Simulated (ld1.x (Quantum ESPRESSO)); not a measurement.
# Building the TM potential for cobalt (Co) (PBEsol, scalar-relativistic).

ld1.x (Quantum ESPRESSO) 7.5 input, shortened:

```
&input
   title='Co', zed=27., rel=1, dft='PBESOL', iswitch=3,
   config='[Ar] 3d7 4s1 4p0'
 /
 &inputp
   pseudotype=2, tm=.true., lloc=2,
   nlcc=.true., new_core_ps=.true., rcore=0.20
 /
3
3S  1  0   2.00   0.00  0.30  0.30  0.0
3P  2  1   6.00   0.00  1.05  1.05  0.0
3D  3  2   7.00   0.00  1.00  1.00  0.0
 &test
   configts(1)='3s2 3p6 3d7 4s1 4p0'
 /
```

Occupied shells without a wave of their own: 4s. They enter only through the test configuration that unscreens the potential, and ld1.x also counts them in the model core charge.

All-electron outer shells of the reference configuration (PBEsol, scalar-relativistic, ld1.x):

| shell | level (eV) | outermost node (bohr) | outermost maximum (bohr) |
| --- | --- | --- | --- |
| 2p | -778.15 | – | 0.17 |
| 3s | -110.96 | 0.31 | 0.67 |
| 3p | -74.35 | 0.28 | 0.68 |
| 3d | -16.99 | – | 0.66 |
| 4s | -12.76 | 0.96 | 2.21 |
| 4p | -7.42 | 1.04 | 2.73 |

(1) Is a potential produced?

## Answers

(1) No. ld1.x (Quantum ESPRESSO) 7.5 stopped with "run_pseudo: Errors in PS-KS equation": the pseudo-atom solver did not find the valence states with the expected number of nodes, which is the usual sign of a ghost state. The 3s radius of 0.30 bohr lies inside the outermost node of the all-electron wave at 0.31 bohr. Before that it printed "Warning: n=1, l=0 expected 0 nodes, found 3".

Time and hardware: the run behind this lasted 4.9 s of wall time on one thread (processor not recorded).
